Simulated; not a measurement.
The N5–H6 bond of H6InN (SMILES N.[InH3]) is stretched (multiplicity 1, the rest rigid).
Geometry at rest (charge 0, multiplicity 1):
| atom | x (Å) | y (Å) | z (Å) |
|---|---|---|---|
| In | -0.3196 | -0.0495 | 0.2361 |
| H | 0.5399 | -0.8025 | 1.5501 |
| H | -0.7235 | 1.6402 | 0.3527 |
| H | -1.2110 | -1.0539 | -0.8723 |
| N | 1.6192 | 0.2510 | -1.1964 |
| H | 1.3560 | 0.6955 | -2.0691 |
| H | 2.0478 | -0.6421 | -1.4135 |
| H | 2.3147 | 0.8332 | -0.7427 |

Frozen-core correlation. Filled d and f shells under p-block atoms count as core.

Programs: an electronic-structure code. Each number belongs to the level named beside it. In def2 rows elements past Kr take small-core potentials, without spin–orbit coupling.

Energies above the point at 1.014 Å (the B3LYP-D3(BJ) bond length), FIC-MRCISD+Q on CASSCF(2,2)/def2-TZVPP (kcal/mol): 6.32 at 0.913 Å; 4.46 at 1.116 Å; 120.69 at 3.245 Å.

Take the last value as the depth D of a Morse curve D(1 − e^(−a(R − R₀)))², fit a and R₀ to the two near points, and test it at 1.369 and 1.775 Å.


With D = 120.7, both near points (counted from the curve's value at 1.014 Å) are met by a = 2.07 Å⁻¹ and R₀ = 1.012 Å, so k = 2Da² = 1036 kcal/(mol Å²). The curve then gives 33.0 and 76.1 kcal/mol; the level itself gives 33.4 and 80.5, so Morse is off by -0.4 and -4.4.
